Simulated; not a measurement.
Two structures of C3H10Cl3FOSiTi, closed shell, reached by relaxing down either side of one saddle point (PBE0-D4/def2-TZVP). Energies are electronic, without zero-point energy. Computed with an electronic-structure code (basis: def2-TZVPP and def2-QZVPP); correlated methods freeze the cores. Extrapolation: Hartree–Fock as exp(−7.88 √X), correlation as X^−2.97. First:

Si1  (-0.571, -0.234, -0.720)
F2  (0.791, -0.716, 0.074)
C3  (-0.075, 1.241, -1.727)
C4  (-1.832, 0.157, 0.580)
C5  (-1.046, -1.694, -1.762)
Ti6  (2.061, -0.091, 1.972)
O7  (1.274, 1.444, 1.508)
Cl8  (3.692, -0.790, 0.676)
Cl9  (0.752, -1.587, 2.922)
Cl10  (3.189, 0.631, 3.707)
H11  (0.288, 2.039, -1.077)
H12  (0.719, 0.985, -2.432)
H13  (-0.925, 1.622, -2.301)
H14  (-2.777, 0.454, 0.117)
H15  (-1.490, 0.976, 1.217)
H16  (-2.023, -0.711, 1.215)
H17  (-0.249, -1.953, -2.463)
H18  (-1.947, -1.476, -2.342)
H19  (-1.250, -2.569, -1.140)
H20  (1.420, 2.271, 1.977)
(Å)

Second:

| atom | x (Å) | y (Å) | z (Å) |
| --- | --- | --- | --- |
| Si1 | -0.4794 | 0.3232 | -0.5460 |
| F2 | 0.1232 | -1.6413 | 1.9020 |
| C3 | -0.2638 | 1.7597 | -1.7117 |
| C4 | -2.0531 | 0.4578 | 0.4296 |
| C5 | -0.3067 | -1.3146 | -1.3946 |
| Ti6 | 1.7546 | -0.9893 | 1.9584 |
| O7 | 0.8335 | 0.4330 | 0.5468 |
| Cl8 | 3.0539 | -1.6413 | 0.3176 |
| Cl9 | 2.5013 | -2.2984 | 3.5536 |
| Cl10 | 2.3265 | 0.9321 | 2.9439 |
| H11 | -0.3033 | 2.7184 | -1.1866 |
| H12 | 0.6873 | 1.6995 | -2.2464 |
| H13 | -1.0650 | 1.7653 | -2.4559 |
| H14 | -2.9224 | 0.3895 | -0.2305 |
| H15 | -2.1125 | 1.4102 | 0.9626 |
| H16 | -2.1173 | -0.3488 | 1.1628 |
| H17 | 0.6538 | -1.3971 | -1.9074 |
| H18 | -1.1013 | -1.4343 | -2.1365 |
| H19 | -0.3868 | -2.1381 | -0.6821 |
| H20 | 1.1774 | 1.3145 | 0.7204 |

Problem. Which bonds change from the first to the second?

Solution. TiHCl₃O ([OH][Ti]([Cl])([Cl])[Cl]) + C₃H₉FSi (C[Si](C)(C)F) → TiCl₃F ([F][Ti]([Cl])([Cl])[Cl]) + C₃H₁₀OSi (C[Si](C)(C)O) (still joined by a long Ti–O bond); bonds formed: Si1–O7; dative contacts that become bonds: F2–Ti6; bonds broken: Si1–F2; bonds weakened to dative contacts: Ti6–O7.

Problem. Give the saddle point's structure and its height above each. (An estimate is asked for; the value comes from the calculation.)

Solution. Computed: 0.700 eV above the first and 0.860 eV above the second (CCSD(T) at an estimated basis limit (MP2 extrapolated from triple and quadruple zeta, plus CCSD(T) − MP2 in triple zeta)).
```csv
atom,x (Å),y (Å),z (Å)
Si1,-0.3778,-0.0272,-0.4037
F2,0.6088,-1.3133,0.4990
C3,-0.1134,1.4654,-1.5276
C4,-1.8451,0.1768,0.7222
C5,-0.7149,-1.3646,-1.6824
Ti6,1.9012,-0.5055,1.8146
O7,0.9632,0.8203,0.8025
Cl8,3.5537,-1.6422,0.9616
Cl9,0.9342,-1.5127,3.4875
Cl10,2.9929,1.1080,2.8518
H11,-0.1561,2.4251,-1.0059
H12,0.8522,1.4023,-2.0378
H13,-0.8855,1.4695,-2.3018
H14,-2.7640,0.1711,0.1286
H15,-1.8110,1.1113,1.2854
H16,-1.9063,-0.6492,1.4352
H17,0.1825,-1.5845,-2.2680
H18,-1.4832,-1.0193,-2.3801
H19,-1.0478,-2.2984,-1.2264
H20,1.1163,1.7672,0.8453
```

T1 diagnostic: at most 0.021.

Ligand swaps between two centres remove the fluorinated layer in thermal atomic layer etching, and scramble precursors in the gas phase.

Labels in which every atom is bracketed show which atoms are joined, not bond orders.

For scale, one of the runs: CCSD(T)/def2-TZVPP, 527 basis functions, launched by `dft run in.yaml --threads 11 --pin off --events-out ev --progress --plain --max-ram 110592MiB --backend cuda --devices 0, --max-vram 75GiB`. The run took 51 s on 11 CPU threads of an AMD EPYC 7R13 and one NVIDIA H100 (shared host), with 1.3 GiB of host memory at its peak.
